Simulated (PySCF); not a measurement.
PySCF input file for Si(Cl)2(Me)(SH) (CH₄Cl₂SSi), SMILES C[Si](S)(Cl)Cl, HF/def2-TZVP. The structure is a stationary point at PBE-D3(BJ)/def2-SVP. One conformer was computed; it need not be the lowest.

```python
import numpy as np
from pyscf import gto, scf, dft, lo
from pyscf.data import radii
from pyscf.prop.polarizability import rks as pol

mol = gto.M(
    atom='''
    C    -1.64750343   -1.34111787    0.15758905
    Si   -0.20074873   -0.16897848    0.02315127
    S     1.59967358   -1.07686036   -0.71416606
    Cl   -0.62610550    1.32659466   -1.34882734
    Cl    0.11093996    0.69196971    1.89323234
    H    -1.42274006   -2.14880388    0.88284417
    H    -2.54663108   -0.79517036    0.50657363
    H    -1.85785435   -1.79488684   -0.83085072
    H     1.68576543   -1.93456119    0.34355251
    ''',
    basis='def2-TZVP',
    charge=0,
    spin=0,
    max_memory=1600,
    verbose=4,
)
mf = scf.RHF(mol).density_fit(auxbasis='def2-universal-jkfit')
mf.conv_tol = 1e-10
mf.max_cycle = 100
mf.kernel()
mf.analyze()

# [left out here: the lines that compute and print the populations, bond orders and multipoles]
```

Output:

```
[...]
MO #125 energy= 2.10414386081178   occ= 0
MO #126 energy= 2.11452447810472   occ= 0
MO #127 energy= 2.12580565909808   occ= 0
MO #128 energy= 2.15595454106072   occ= 0
MO #129 energy= 2.17286588242722   occ= 0
MO #130 energy= 2.17982077209507   occ= 0
MO #131 energy= 2.1865756825193    occ= 0
MO #132 energy= 2.21130024842915   occ= 0
MO #133 energy= 2.21437037395331   occ= 0
MO #134 energy= 2.22398107457799   occ= 0
MO #135 energy= 2.25608407266663   occ= 0
MO #136 energy= 2.27465403614702   occ= 0
MO #137 energy= 2.28178940394385   occ= 0
MO #138 energy= 2.29398319836772   occ= 0
MO #139 energy= 2.31850845803606   occ= 0
MO #140 energy= 2.34568014640184   occ= 0
MO #141 energy= 2.40054953045109   occ= 0
MO #142 energy= 2.40255935182286   occ= 0
MO #143 energy= 2.4035451600788    occ= 0
MO #144 energy= 2.40934985341251   occ= 0
MO #145 energy= 2.4172153323486    occ= 0
MO #146 energy= 2.44539502138483   occ= 0
MO #147 energy= 2.46120504818983   occ= 0
MO #148 energy= 2.49557005333064   occ= 0
MO #149 energy= 2.53436180418674   occ= 0
MO #150 energy= 2.5431177516559    occ= 0
MO #151 energy= 2.55943962411253   occ= 0
MO #152 energy= 2.5720042664706    occ= 0
MO #153 energy= 2.57912185092613   occ= 0
MO #154 energy= 2.59834608149146   occ= 0
MO #155 energy= 2.60456591697433   occ= 0
MO #156 energy= 2.61510959621559   occ= 0
MO #157 energy= 2.62107228805085   occ= 0
MO #158 energy= 2.6284718375088    occ= 0
MO #159 energy= 2.67971154007249   occ= 0
MO #160 energy= 2.70802499250829   occ= 0
MO #161 energy= 2.74735216036708   occ= 0
MO #162 energy= 2.7574355443514    occ= 0
MO #163 energy= 2.82365183355994   occ= 0
MO #164 energy= 2.8400813770916    occ= 0
MO #165 energy= 2.88212351689376   occ= 0
MO #166 energy= 2.9016368951197    occ= 0
MO #167 energy= 2.9280711423072    occ= 0
MO #168 energy= 2.96011166297414   occ= 0
MO #169 energy= 2.97837018696073   occ= 0
MO #170 energy= 3.05214181671514   occ= 0
MO #171 energy= 3.13340215430599   occ= 0
MO #172 energy= 3.17616767214015   occ= 0
MO #173 energy= 3.20728878301691   occ= 0
MO #174 energy= 3.3197697776476    occ= 0
MO #175 energy= 3.48075018292872   occ= 0
MO #176 energy= 3.48444989327277   occ= 0
MO #177 energy= 3.60233146030616   occ= 0
MO #178 energy= 3.63647421756705   occ= 0
MO #179 energy= 3.6427590118042    occ= 0
MO #180 energy= 3.65234345872618   occ= 0
MO #181 energy= 3.89094640448117   occ= 0
MO #182 energy= 3.91330714742114   occ= 0
MO #183 energy= 3.92088252910109   occ= 0
MO #184 energy= 4.55514425854084   occ= 0
MO #185 energy= 4.56114116085807   occ= 0
MO #186 energy= 4.71036197619048   occ= 0
MO #187 energy= 6.825590414931     occ= 0
MO #188 energy= 6.83067770170417   occ= 0
MO #189 energy= 6.98947292482303   occ= 0
MO #190 energy= 9.58361083680751   occ= 0
MO #191 energy= 9.66318791338526   occ= 0
MO #192 energy= 9.85389690518161   occ= 0
MO #193 energy= 11.3539541747094   occ= 0
MO #194 energy= 11.5127918384856   occ= 0
MO #195 energy= 11.5309164281156   occ= 0
MO #196 energy= 11.5377233214899   occ= 0
MO #197 energy= 11.5565697864935   occ= 0
MO #198 energy= 11.8818171832461   occ= 0
MO #199 energy= 12.1709505330602   occ= 0
MO #200 energy= 19.4402666795825   occ= 0
MO #201 energy= 23.2296649377265   occ= 0
MO #202 energy= 25.7168772148202   occ= 0
MO #203 energy= 25.8412516195506   occ= 0
 ** Mulliken pop on meta-lowdin orthogonal AOs  **
 ** Mulliken pop  **
pop of  0 C 1s            1.99999
pop of  0 C 2s            1.08574
pop of  0 C 3s            0.00177
pop of  0 C 4s            0.00387
pop of  0 C 5s            0.00021
pop of  0 C 2px           1.17495
pop of  0 C 2py           1.15551
pop of  0 C 2pz           1.12211
pop of  0 C 3px           0.00218
pop of  0 C 3py           0.00220
pop of  0 C 3pz           0.00211
pop of  0 C 4px           0.00145
pop of  0 C 4py           0.00118
pop of  0 C 4pz           0.00078
pop of  0 C 3dxy          0.00378
pop of  0 C 3dyz          0.00183
pop of  0 C 3dz^2         0.00267
pop of  0 C 3dxz          0.00105
pop of  0 C 3dx2-y2       0.00067
pop of  0 C 4dxy          0.00019
pop of  0 C 4dyz          0.00049
pop of  0 C 4dz^2         0.00010
pop of  0 C 4dxz          0.00042
pop of  0 C 4dx2-y2       0.00077
pop of  0 C 4f-3          0.00078
pop of  0 C 4f-2          0.00050
pop of  0 C 4f-1          0.00091
pop of  0 C 4f+0          0.00033
pop of  0 C 4f+1          0.00008
pop of  0 C 4f+2          0.00004
pop of  0 C 4f+3          0.00012
pop of  1 Si 1s           2.00000
pop of  1 Si 2s           1.99988
pop of  1 Si 3s           0.92974
pop of  1 Si 4s           0.00676
pop of  1 Si 5s           0.00007
pop of  1 Si 2px          1.99999
pop of  1 Si 2py          1.99999
pop of  1 Si 2pz          1.99999
pop of  1 Si 3px          0.69354
pop of  1 Si 3py          0.61184
pop of  1 Si 3pz          0.56448
pop of  1 Si 4px          0.01086
pop of  1 Si 4py          0.01109
pop of  1 Si 4pz          0.01328
pop of  1 Si 5px          0.00082
pop of  1 Si 5py          0.00083
pop of  1 Si 5pz          0.00049
pop of  1 Si 6px          0.00001
pop of  1 Si 6py          0.00001
pop of  1 Si 6pz          0.00001
pop of  1 Si 3dxy         0.01553
pop of  1 Si 3dyz         0.01566
pop of  1 Si 3dz^2        0.01534
pop of  1 Si 3dxz         0.01085
pop of  1 Si 3dx2-y2      0.01138
pop of  1 Si 4dxy         0.00283
pop of  1 Si 4dyz         0.00389
pop of  1 Si 4dz^2        0.00287
pop of  1 Si 4dxz         0.00188
pop of  1 Si 4dx2-y2      0.00203
pop of  1 Si 4f-3         0.00133
pop of  1 Si 4f-2         0.00183
pop of  1 Si 4f-1         0.00221
pop of  1 Si 4f+0         0.00162
pop of  1 Si 4f+1         0.00077
pop of  1 Si 4f+2         0.00054
pop of  1 Si 4f+3         0.00107
pop of  2 S 1s            2.00000
pop of  2 S 2s            1.99995
pop of  2 S 3s            1.70753
pop of  2 S 4s            0.00210
pop of  2 S 5s            0.00012
pop of  2 S 2px           1.99999
pop of  2 S 2py           1.99998
pop of  2 S 2pz           1.99998
pop of  2 S 3px           1.55461
pop of  2 S 3py           1.46286
pop of  2 S 3pz           1.49261
pop of  2 S 4px           0.00384
pop of  2 S 4py           0.00692
pop of  2 S 4pz           0.00340
pop of  2 S 5px           0.00062
pop of  2 S 5py           0.00029
pop of  2 S 5pz           0.00040
pop of  2 S 6px           0.00042
pop of  2 S 6py           0.00040
pop of  2 S 6pz           0.00031
pop of  2 S 3dxy          0.00640
pop of  2 S 3dyz          0.01276
pop of  2 S 3dz^2         0.00664
pop of  2 S 3dxz          0.00750
pop of  2 S 3dx2-y2       0.00641
pop of  2 S 4dxy          0.00023
pop of  2 S 4dyz          0.00052
pop of  2 S 4dz^2         0.00023
pop of  2 S 4dxz          0.00060
pop of  2 S 4dx2-y2       0.00053
pop of  2 S 4f-3          0.00077
pop of  2 S 4f-2          0.00050
pop of  2 S 4f-1          0.00055
pop of  2 S 4f+0          0.00019
pop of  2 S 4f+1          0.00014
pop of  2 S 4f+2          0.00017
pop of  2 S 4f+3          0.00029
pop of  3 Cl 1s           2.00000
pop of  3 Cl 2s           1.99995
pop of  3 Cl 3s           1.85426
pop of  3 Cl 4s           0.00122
pop of  3 Cl 5s           0.00011
pop of  3 Cl 2px          2.00000
pop of  3 Cl 2py          1.99999
pop of  3 Cl 2pz          1.99999
pop of  3 Cl 3px          1.92646
pop of  3 Cl 3py          1.74735
pop of  3 Cl 3pz          1.76627
pop of  3 Cl 4px          0.00243
pop of  3 Cl 4py          0.00177
pop of  3 Cl 4pz          0.00172
pop of  3 Cl 5px          0.00028
pop of  3 Cl 5py          0.00057
pop of  3 Cl 5pz          0.00055
pop of  3 Cl 6px          0.00018
pop of  3 Cl 6py          0.00024
pop of  3 Cl 6pz          0.00027
pop of  3 Cl 3dxy         0.00273
pop of  3 Cl 3dyz         0.01142
pop of  3 Cl 3dz^2        0.00296
pop of  3 Cl 3dxz         0.00226
pop of  3 Cl 3dx2-y2      0.00402
pop of  3 Cl 4dxy         0.00025
pop of  3 Cl 4dyz         0.00040
pop of  3 Cl 4dz^2        0.00037
pop of  3 Cl 4dxz         0.00026
pop of  3 Cl 4dx2-y2      0.00029
pop of  3 Cl 4f-3         0.00014
pop of  3 Cl 4f-2         0.00032
pop of  3 Cl 4f-1         0.00051
pop of  3 Cl 4f+0         0.00019
pop of  3 Cl 4f+1         0.00008
pop of  3 Cl 4f+2         0.00049
pop of  3 Cl 4f+3         0.00015
pop of  4 Cl 1s           2.00000
pop of  4 Cl 2s           1.99995
pop of  4 Cl 3s           1.85838
pop of  4 Cl 4s           0.00143
pop of  4 Cl 5s           0.00012
pop of  4 Cl 2px          2.00000
pop of  4 Cl 2py          1.99999
pop of  4 Cl 2pz          1.99999
pop of  4 Cl 3px          1.93654
pop of  4 Cl 3py          1.87586
pop of  4 Cl 3pz          1.63121
pop of  4 Cl 4px          0.00210
pop of  4 Cl 4py          0.00169
pop of  4 Cl 4pz          0.00167
pop of  4 Cl 5px          0.00027
pop of  4 Cl 5py          0.00039
pop of  4 Cl 5pz          0.00087
pop of  4 Cl 6px          0.00016
pop of  4 Cl 6py          0.00017
pop of  4 Cl 6pz          0.00035
pop of  4 Cl 3dxy         0.00078
pop of  4 Cl 3dyz         0.00789
pop of  4 Cl 3dz^2        0.00992
pop of  4 Cl 3dxz         0.00322
pop of  4 Cl 3dx2-y2      0.00120
pop of  4 Cl 4dxy         0.00008
pop of  4 Cl 4dyz         0.00042
pop of  4 Cl 4dz^2        0.00051
pop of  4 Cl 4dxz         0.00044
pop of  4 Cl 4dx2-y2      0.00017
pop of  4 Cl 4f-3         0.00002
pop of  4 Cl 4f-2         0.00016
pop of  4 Cl 4f-1         0.00070
pop of  4 Cl 4f+0         0.00049
pop of  4 Cl 4f+1         0.00027
pop of  4 Cl 4f+2         0.00020
pop of  4 Cl 4f+3         0.00002
pop of  5 H 1s            0.87431
pop of  5 H 2s            0.00404
pop of  5 H 3s            0.00169
pop of  5 H 2px           0.00004
pop of  5 H 2py           0.00073
pop of  5 H 2pz           0.00050
pop of  6 H 1s            0.86831
pop of  6 H 2s            0.00449
pop of  6 H 3s            0.00178
pop of  6 H 2px           0.00092
pop of  6 H 2py           0.00022
pop of  6 H 2pz           0.00012
pop of  7 H 1s            0.86888
pop of  7 H 2s            0.00429
pop of  7 H 3s            0.00177
pop of  7 H 2px           0.00011
pop of  7 H 2py           0.00027
pop of  7 H 2pz           0.00089
pop of  8 H 1s            0.89881
pop of  8 H 2s            0.00747
pop of  8 H 3s            0.00090
pop of  8 H 2px           0.00049
pop of  8 H 2py           0.00260
pop of  8 H 2pz           0.00340
 [note: PySCF takes these on meta-Lowdin orbitals]
 ** Mulliken atomic charges  **
charge of    0C =     -0.56876
charge of    1Si =      1.06466
charge of    2S =     -0.28077
charge of    3Cl =     -0.33046
charge of    4Cl =     -0.33762
charge of    5H =      0.11868
charge of    6H =      0.12416
charge of    7H =      0.12379
charge of    8H =      0.08633
Dipole moment(X, Y, Z, Debye): -0.99582, -2.24980,  0.54475
Mulliken charges [-0.4751  0.8288 -0.3155 -0.2982 -0.3023  0.1286  0.1396  0.1411  0.1531] spin [0. 0. 0. 0. 0. 0. 0. 0. 0.]
lowdin charges [-0.4442 -0.54    0.1504  0.2022  0.1878  0.1283  0.1317  0.131   0.0527] spin [0. 0. 0. 0. 0. 0. 0. 0. 0.]
meta_lowdin charges [-0.5688  1.0647 -0.2808 -0.3305 -0.3376  0.1187  0.1242  0.1238  0.0863] spin [0. 0. 0. 0. 0. 0. 0. 0. 0.]
IAO charges [-0.7048  1.1797 -0.2912 -0.3515 -0.3583  0.146   0.1521  0.1515  0.0764] spin [0. 0. 0. 0. 0. 0. 0. 0. 0.]
bond order C1-Si2: Mayer 1.017, Wiberg (Lowdin) 1.223
bond order Si2-S3: Mayer 1.140, Wiberg (Lowdin) 1.586
bond order Si2-Cl4: Mayer 1.075, Wiberg (Lowdin) 1.749
bond order Si2-Cl5: Mayer 1.071, Wiberg (Lowdin) 1.733
bond order C1-H6: Mayer 0.949, Wiberg (Lowdin) 0.901
bond order C1-H7: Mayer 0.950, Wiberg (Lowdin) 0.900
bond order C1-H8: Mayer 0.950, Wiberg (Lowdin) 0.901
bond order S3-H9: Mayer 0.941, Wiberg (Lowdin) 1.003
dipole / D [-0.9958 -2.2498  0.5447] traceless quadrupole (Buckingham) / D A [[ 1.1078  0.0806  1.1535]
 [ 0.0806  2.6466 -3.043 ]
 [ 1.1535 -3.043  -3.7543]]
ESP charges [-0.6754  0.3758 -0.2682 -0.0967 -0.1628  0.2082  0.2149  0.1995  0.2047]
Isotropic polarizability 73.5254980296
Polarizability anisotropy 2.26331381674
 [note: both in bohr^3; PySCF forms this anisotropy from the diagonal elements only, so it depends on the axes. The off-diagonal elements here (xy -4.91, xz -1.39, yz -0.53) make the true anisotropy much larger]
```

The run converged.

Cost: about 23 core-seconds (a rough figure).
